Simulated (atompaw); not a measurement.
# What one change does to a pseudopotential (americium, PAW (atompaw))

atompaw 4.2.0.5 input, output lines left out:

```
Am 95
GGA-PBE scalarrelativistic loggrid 2001 logderivrange -8 5 326
7 7 6 5 0 0
7 0 0
7 1 0
6 2 0
5 3 6
0 0 0
c
c
c
c
c
v
v
c
c
c
c
v
v
c
c
c
v
c
v
3
3.00 2.55 2.30 2.80
n
n
y
3.6
n
y
2.65
n
custom rrkj vanderbiltortho sinc
4 0.5 vpsmatchnc
2.55
3.00
3.00
3.00
3.00
3.00
3.00
3.00
```

All-electron outer shells of the reference configuration (PBE, scalar-relativistic, ld1.x):

| shell | level (eV) | outermost node (bohr) | outermost maximum (bohr) |
| --- | --- | --- | --- |
| 5p | -261.12 | 0.39 | 0.67 |
| 5d | -139.34 | 0.41 | 0.75 |
| 6s | -77.75 | 0.73 | 1.26 |
| 6p | -48.71 | 0.83 | 1.50 |
| 5f | -29.55 | 0.41 | 0.95 |
| 6d | -22.95 | 1.00 | 2.08 |
| 7s | -22.94 | 1.61 | 2.92 |
| 7p | -16.47 | 1.98 | 3.61 |

Change: wave 5f channel at 2.65 Ry: rc 3.00 bohr becomes 5f channel at -1.7 Ry: rc 3.00 bohr.

Cutoffs: the cutoffs (Ry, on a coarse ladder) from which the occupation-weighted sum of valence levels, in a spherical-Bessel basis at the reference potential, stays within 10 and 1 mRy of its value at 400 Ry; they do not see the model core or the augmentation charge, which bear on the density cutoff.

Task: What does the change do?

Result: The potential gets harder (15 Ry and 21 Ry → 15 Ry and 25 Ry); both files keep a bound ghost (p, s).

```csv
quantity,base,changed
"cutoff, loose",15 Ry,15 Ry
"cutoff, tight",21 Ry,25 Ry
loose cutoff by channel (10 mRy a level),"s 8 Ry, p 8 Ry, f 12 Ry","s 8 Ry, p 8 Ry, f 15 Ry"
bound ghosts,"s, p","s, p"
s: phases at 3.01 bohr within 0.05 rad from the reference energy up to (Ry; the scan ends near 5),0.6,0.6
p: phases at 3.01 bohr within 0.05 rad from the reference energy up to (Ry; the scan ends near 5),3.5,3.5
d: phases at 3.01 bohr within 0.05 rad from the reference energy up to (Ry; the scan ends near 5),0.8,0.8
f: phases at 3.01 bohr within 0.05 rad from the reference energy up to (Ry; the scan ends near 5),-0.9,-0.6
lowest overlap eigenvalue by channel,"s 0.32, p 0.67, d 0.73, f 0.83","s 0.32, p 0.67, d 0.73, f 0.85"
```

 A true bound ghost makes a file unfit for plane-wave use even where its test errors are small: the radial tests pick states by their node count and pass the ghost by. The cutoffs see the waves, projectors and local potential, not the compensation charge or the core.

The phases are scanned on a grid, which can step over a narrow ghost, so a range of agreement may be shorter than given.

Of two timed runs behind this, the shorter took 18 s of wall time and the longer 20 s, on one thread (processor not recorded).
